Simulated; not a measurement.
Results of a calculation; reference values are marked as such.
Species: Ta4+. Configuration: [Kr] 4d10 4f14 5s2 5p5.5 5d1 5f0.5 (fractional occupations, a model configuration).

Code: a radial shooting solver on a logarithmic mesh with Libxc functionals. Model: scalar-relativistic Kohn-Sham, LDA (Slater exchange, Perdew-Wang correlation), spin-polarised, spherical densities, point nucleus; open shells are filled with parallel spins first (spin-orbit coupling, left out, can overturn this in heavy ions).

Energy parts (eV):
part                       energy
total                  -424255.71
kinetic                 466113.11
electron-nucleus      -1044870.35
Hartree                 162785.06
exchange-correlation     -8283.53

Orbitals (lengths in bohr, moments of r in powers of bohr):
\begin{tabular}{lrrrrr}
orbital & occ. & eigenvalue (eV) & <r^4> & <r> & <r^2> \\ \hline
1s up & 1 & -67362.65 & 6.214e-07 & 0.01867 & 0.0004791 \\
1s down & 1 & -67362.60 & 6.214e-07 & 0.01867 & 0.0004791 \\
2s up & 1 & -11614.20 & 0.00009398 & 0.07899 & 0.007381 \\
2s down & 1 & -11614.12 & 0.00009398 & 0.07899 & 0.007381 \\
2p up & 3 & -10187.57 & 0.00007333 & 0.07058 & 0.006087 \\
2p down & 3 & -10187.48 & 0.00007332 & 0.07058 & 0.006087 \\
3s up & 1 & -2696.355 & 0.003474 & 0.2050 & 0.04803 \\
3s down & 1 & -2696.296 & 0.003474 & 0.2050 & 0.04803 \\
3p up & 3 & -2272.107 & 0.003721 & 0.2050 & 0.04871 \\
3p down & 3 & -2272.043 & 0.003721 & 0.2050 & 0.04871 \\
3d up & 5 & -1776.322 & 0.002879 & 0.1857 & 0.04041 \\
3d down & 5 & -1776.245 & 0.002879 & 0.1857 & 0.04041 \\
4s up & 1 & -586.6675 & 0.08232 & 0.4590 & 0.2380 \\
4s down & 1 & -586.5501 & 0.08229 & 0.4590 & 0.2380 \\
4p up & 3 & -447.4607 & 0.1098 & 0.4881 & 0.2711 \\
4p down & 3 & -447.3364 & 0.1097 & 0.4880 & 0.2710 \\
4d up & 5 & -269.2805 & 0.1637 & 0.5234 & 0.3178 \\
4d down & 5 & -269.1252 & 0.1633 & 0.5232 & 0.3175 \\
5s up & 1 & -119.8745 & 2.549 & 1.086 & 1.323 \\
5s down & 1 & -118.9019 & 2.523 & 1.083 & 1.316 \\
5p up & 3 & -85.2960 & 4.676 & 1.253 & 1.769 \\
5p down & 2.5 & -84.1374 & 4.625 & 1.249 & 1.759 \\
4f up & 7 & -72.0864 & 0.6045 & 0.6333 & 0.5055 \\
4f down & 7 & -71.7835 & 0.5867 & 0.6304 & 0.4998 \\
5d up & 1 & -45.0449 & 16.97 & 1.691 & 3.268 \\
5d down & 0 & -43.6708 & 17.00 & 1.689 & 3.263 \\
5f up & 0.5 & -18.8679 & 237.5 & 3.314 & 12.44 \\
5f down & 0 & -17.7969 & 275.6 & 3.428 & 13.34 \\
\end{tabular}

The highest occupied level is 5f up at -18.868 eV. The configuration is held as typed, so some empty levels lie below it. The density falls to 0.001 e/bohr^3 at r = 3.65 bohr. Summed over all electrons, <r^2> = 34.99 bohr^2, which gives a Langevin (diamagnetic) susceptibility term of -27.7 x 10^-6 cm^3/mol. Spin moment in Bohr magnetons: 2.

The run behind this took 0.29 s on one thread (processor not recorded).
